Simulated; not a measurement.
**Worked example: a bond strength in C2H5InO (SMILES C[C](=O)[InH2])**

C2H5InO: 9 atoms, total charge 0, spin state singlet. As SMILES, `C[C](=O)[InH2]`. The shape was relaxed beforehand at B3LYP/def2-SVP.

```xyz
9

C     0.3512    1.2072   -0.8531
C     0.6029   -0.0785   -0.1019
O     1.6969   -0.5986   -0.0456
In   -0.8779   -1.3137    1.0520
H     1.2788    1.5763   -1.3199
H    -0.4211    1.0370   -1.6226
H    -0.0521    1.9633   -0.1578
H    -1.6028   -2.6917    0.2700
H    -0.9758   -1.1015    2.7786
```

Wanted: the dissociation energy of the H5–C1 bond into doublet H and doublet C2H4InO (shapes relaxed at B3LYP/def2-SVP, no zero-point term). 1 Eh = 2625.50 kJ/mol = 27.2114 eV. Totals in Eh; open shells run unrestricted unless said.

```tsv
level	program	C2H5InO	doublet H	doublet C2H4InO
PBE/def2-SVP (core potential)	unnamed code	-344.221905	-0.498629	-343.584217
r2SCAN/def2-SVP (core potential)	unnamed code	-344.387406	-0.499209	-343.749695
wB97M-V/def2-SVP (core potential)	unnamed code	-344.280067	-0.491712	-343.644361
```

Task: Work out the dissociation energy at each level.

Result: 
1. PBE/def2-SVP (core potential): (-0.498629) + (-343.584217) − (-344.221905) = 0.139059 Eh = 365.1 kJ/mol = 3.78 eV.
2. r2SCAN/def2-SVP (core potential): (-0.499209) + (-343.749695) − (-344.387406) = 0.138502 Eh = 363.6 kJ/mol = 3.77 eV.
3. wB97M-V/def2-SVP (core potential): (-0.491712) + (-343.644361) − (-344.280067) = 0.143994 Eh = 378.1 kJ/mol = 3.92 eV.

The levels span 364 to 378 kJ/mol; no measured value is set beside them. A bond enthalpy at 298 K also holds the loss of zero-point energy and thermal terms.

Time and hardware: 9 timed runs behind this took 0.06 to 19 s of wall time each (median 3.9 s), on one thread of Arm Neoverse V2. Launch command of the longest: `dft run input.yaml --threads 1 --pin off --max-ram 3480MiB --events-out events.jsonl --progress --plain --runs-dir runs`. The hosts were shared with other jobs. The program was a development build.
